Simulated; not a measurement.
Cartesian coordinates in Å:
```
O -1.603 0.938 0.539
Si -0.294 -0.013 0.624
F -0.610 -1.033 1.787
C 0.689 -0.587 -0.785
S 1.613 0.689 0.311
H -1.500 1.774 0.081
H 0.525 -0.212 -1.791
H 1.179 -1.556 -0.766
```

Charge 0, multiplicity 1.

**Question.** List the ωB97M-V/def2-TZVPP orbital energies in eV. (Estimate.)

**Answer.** Computed: Occupied: -2426.73, -1808.82, -677.86, -526.96, -282.31, -220.70, -163.82, -163.72, -163.62, -149.69, -103.84, -103.83, -103.78, -36.48, -31.75, -24.89, -20.17, -19.06, -17.10, -15.71, -15.54, -15.30, -14.58, -13.86, -13.21, -11.64, -10.10, -9.59. Lowest empty: 1.52, 2.13, 2.86, 3.45, 3.50, 3.84, 4.47, 5.25.

Wall-clock time of a run on this molecule: wB97M-V/def2-TZVPP single point, 16 s. It ran on 2 threads of Arm Neoverse V2. Shared host; development build.
